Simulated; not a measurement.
Consider the formal exchange of groups at a B–Ga bond: `FC[B](Cl)[GaH2]` + `O=C(O)O` → `OB(Cl)CF` + `O=[C](O)[GaH2]`.

Computed with an electronic-structure code on PBE0-D4/def2-TZVP structures; ΔE is electronic, products minus reactants. CCSD(T)/CBS adds triple-zeta CCSD(T) − MP2 to the extrapolated MP2 energy (def2 sets, frozen cores). DFT in def2-TZVPP. For Ga outer-core shells are correlated without core-valence functions, which leaves a few kJ/mol of doubt a bond. Scalar relativity is left out up to krypton. One conformer a species, not always the lowest.

`FC[B](Cl)[GaH2]`:

Cartesian coordinates in Å:
```
F -0.331 1.667 -0.816
C -0.906 1.018 0.278
B -0.240 -0.372 0.529
Cl -0.863 -1.305 1.877
Ga 1.307 -1.027 -0.714
H -1.982 0.915 0.085
H -0.803 1.673 1.154
H 1.009 -1.863 -2.012
H 2.809 -0.707 -0.382
```

`O=C(O)O`:

Cartesian coordinates in Å:
```
O 0.195 -0.036 1.303
C 0.017 -0.003 0.116
O 0.825 0.571 -0.772
O -1.019 -0.536 -0.526
H 1.559 0.943 -0.270
H -1.577 -0.940 0.149
```

`OB(Cl)CF`:

```xyz
8

O     1.267    1.093   -0.456
B     0.462    0.437    0.405
Cl    0.681    0.747    2.112
C    -0.640   -0.575   -0.105
F    -1.382   -1.158    0.900
H     1.109    0.891   -1.382
H    -0.166   -1.376   -0.688
H    -1.332   -0.059   -0.785
```

`O=[C](O)[GaH2]`:

Z-matrix (Å, degrees):
```
C
O 1 1.344
Ga 1 2.007 2 117.6
O 1 1.205 2 122.1 3 -180.0
H 2 0.973 1 107.2 3 180.0
H 3 1.562 1 118.0 2 93.0
H 3 1.562 1 118.0 2 -92.6
```

```
  level  ΔE (eV)
BLYP-D4    -1.33
r2SCANh    -1.19
```

**Question.** What does CCSD(T)/CBS give? (Estimate.)

**Answer.** Computed: -1.28 eV. The listed levels differ from it by -0.05, 0.09 eV.

Largest T1 diagnostic among the species: 0.017.

Leaving LDA and LC-ωPBE aside and taking each functional with its dispersion term where it has one, the values spread over 0.19 eV, from BLYP-D4 to PBE0-D4. LDA lies +0.04 eV from PBE without D4. In def2-TZVPP, CCSD(T) changes the Hartree–Fock value by −0.11 eV (the triples alone add −0.02 eV) and MP2 changes it by −0.16 eV. At CCSD(T), def2-SVP lies +0.05 eV from the extrapolated value and def2-TZVPP +0.00 eV.

CCSD(T)/CBS has its own doubt, a few kJ/mol and more with outer-core shells, so smaller differences from it don't rank the levels.

Wall times of runs on species here (6 to 9 atoms): BLYP-D4/def2-TZVPP single point (4 runs), 1.1 to 3.9 s each; LC-wPBE/def2-TZVPP single point (4 runs), 1.4 to 5.5 s each; PBE0-D4/def2-TZVPP single point (4 runs), 1.4 to 6.5 s each; PBE0-D4/def2-TZVP relaxation (4 runs), 11 s to 2 min each; CCSD(T)/def2-TZVPP single point (4 runs), 24 s to 3.6 min each; PBE0-D4/def2-TZVP vibrational analysis (4 runs), 41 s to 5.1 min each. They ran on 2 to 4 threads of various Arm Neoverse and Intel Xeon processors. The hosts were shared, so the times are rough. The program was a development build.
